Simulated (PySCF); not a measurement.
Several orderings of computed values.

Species are written as SMILES; each is one conformer at its optimised geometry, gas phase, non-relativistic unless stated; the electronic structure was computed with PySCF and density fitting.

Dipoles, sizes and rotational constants follow the conformer. The torsions of the flexible species, by atom-mapped SMILES:
- `[CH3:1][S:2][CH2:3][CH2:4][C:5]([CH3:6])[CH3:7]`: C1–S2–C3–C4 74°, S2–C3–C4–C5 177°, C3–C4–C5–C6 81°
- `[CH3:1][C@@H:2]1[CH2:3][CH2:4][Si:5]1[CH2:6][Cl:7]`: C4–Si5–C6–Cl7 -161°
- `[SiH3:1][CH2:2][CH2:3][SiH3:4]`: Si1–C2–C3–Si4 -179°
- `[CH2:1][C@@:2]([CH3:3])([NH2:4])[CH2:5][SiH3:6]`: C1–C2–C5–Si6 -54°, H–N4–C2–C1 59°, H–N4–C2–C1 -60°
- `[CH2:1]=[C:2][O:3]/[CH:4]=[CH:5]\[NH:6][CH:7]=[O:8]`: C1–C2–O3–C4 57°, C2–O3–C4–C5 168°, C4–C5–N6–C7 178°, C5–N6–C7–O8 0°
- `[CH3:1][C:2]([CH3:3])([NH2:4])[CH2:5][SiH2:6]`: C1–C2–C5–Si6 -74°, H–N4–C2–C1 -57°, H–N4–C2–C1 -177°
- `[CH2:1]=[C:2]([SiH2:3])[CH2:4][CH:5]([F:6])[F:7]`: C1–C2–C4–C5 93°, C2–C4–C5–F6 66°
- `[O:1]=[CH:2][NH:3][C:4]1=[CH:5][C@@H:6]([OH:7])[CH:8]1`: O1–C2–N3–C4 0°, C2–N3–C4–C5 180°, H–O7–C6–C5 54°

Task: Rank by smallest rotational constant, highest first (GFN2-xTB).
A. `[SiH3]CC[SiH3]`
B. `[CH2][C@@](C)(N)C[SiH3]` [radical]
C. `CC(C[SiH2])(C)N` [radical]
D. `C[C](C)CCSC` [radical]
E. `C=[C]O/C=C\NC=O` [radical]
F. `C=C([SiH2])CC(F)F` [radical]
G. `C[C@@H]1CC[Si]1CCl` [radical]

Result: C (1.741 GHz), B (1.627 GHz), A (1.364 GHz), F (1.077 GHz), G (0.908 GHz), D (0.837 GHz), E (0.727 GHz).

Task: Give the two extremes of that set in cm⁻¹.

Result: `C=[C]O/C=C\NC=O` [doublet state]: 0.0242 cm⁻¹; `CC(C)(N)C[SiH2]` [doublet state]: 0.0581 cm⁻¹.

Task: Rank by isotropic g value, highest first (unrestricted B3LYP/pcH-1, mean-field spin–orbit at GFN2-xTB geometries).
A. `C=[C]O/C=C\NC=O` [radical]
B. `C=C([SiH2])CC(F)F` [radical]
C. `C(SC)C[C](C)C` [radical]
D. `O=CNC1=C[C@@H](O)[CH]1` [radical]

Result: B (2.00342), C (2.00288), D (2.00258), A (2.00237).

Task: Give the two extremes of that set as shifts from the free-electron value 2.002319.

Result: `C=[C]O/C=C\NC=O` [doublet state]: +50 ppm; `C=C([SiH2])CC(F)F` [doublet state]: +1100 ppm.

Timing: 8 timed runs behind this (inputs of 14 to 20 atoms) took 20 s to 1.9 min of wall time each (median 58 s), on one thread of various AMD EPYC and Arm Neoverse processors (where recorded). Some hosts were shared with other jobs, which can slow a run.
